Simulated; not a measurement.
Reactions of `CC[Si]1(F)C=N1`.

Computed with an electronic-structure code on PBE0-D4/def2-TZVP structures; ΔE is electronic, products minus reactants. CBS: MP2 limit from def2 TZ/QZ plus the TZ coupled-cluster correction, frozen cores. This one scheme is used for every species, atoms too. Double bonds are as drawn, so ΔE can hold a change between cis and trans. Functionals use def2-TZVPP. B3LYP here is the variant with VWN-RPA as its local correlation; programs differ in this. Open shells (•) are unrestricted, without spin–orbit coupling. Spin–orbit coupling would lower the free atoms: a little for C, F, Si. One conformer a species, not always the lowest.

```csv
reaction,B3LYP-D4 (kcal/mol),B2PLYP (kcal/mol),CCSD/CBS(def2) (kcal/mol),ωB97X-V (kcal/mol),CCSD(T)/CBS(def2) (kcal/mol)
`CC[Si]1(F)C=N1` + H₂O → `O[Si]1(F)C=N1` + `CC`,-22.4,-23.9,-22.7,-22.4,-21.8
`CC[Si]1(F)C=N1` → `C=N/C(F)=C/[SiH3]`,45.5,48.8,52.9,50.7,52.2
`CC[Si]1(F)C=N1` → 3 C• + F• + 6 H• + N• + Si•,1157.1,1146.5,1137.3,1162.2,1157.2
`CC[Si]1(F)C=N1` + `CC1CCCCC1` → `CCCC1CCCCC1` + `F[SiH]1C=N1`,13.5,13.7,12.7,12.8,12.5
`CC[Si]1(F)C=N1` + NH₃ → `N[Si]1(F)C=N1` + `CC`,-14.7,-15.6,-15.4,-14.7,-14.4
`CC[Si]1(F)C=N1` → `F[SiH]1C=N1` + `C=C`,35.1,33.8,35.8,39.2,36.1
`CC[Si]1(F)C=N1` + H₂ → `F[SiH]1C=N1` + `CC`,-3.8,-5.5,-4.6,-3.8,-3.4
`CC[Si]1(F)C=N1` → `C#CN(C)[SiH2]F`,8.6,8.8,10.1,13.4,11.0
`CC[Si]1(F)C=N1` → `C[Si](C)(F)C#N`,-47.3,-49.3,-48.6,-45.1,-47.7
`CC[Si]1(F)C=N1` → `C=N/C([SiH3])=C\F`,53.8,57.5,60.9,58.8,60.3
```

Largest T1 diagnostic: 0.014, for `F[SiH]1C=N1`.

Wall-clock times of runs on species here (2 to 27 atoms): PBE0-D4/def2-TZVPP single point (15 runs), 0.05 to 12 s each on 2 to 4 threads, plus one NVIDIA H100 GPU for 2 of the runs; CCSD(T)/def2-TZVPP single point (15 runs), 0.1 s to 5.4 min each on 2 to 4 threads, plus one NVIDIA H100 GPU for 2 of the runs. They ran on various AMD EPYC, Arm Neoverse and Intel Xeon processors (where recorded). Some hosts and some GPUs were shared, and the program was a development build.
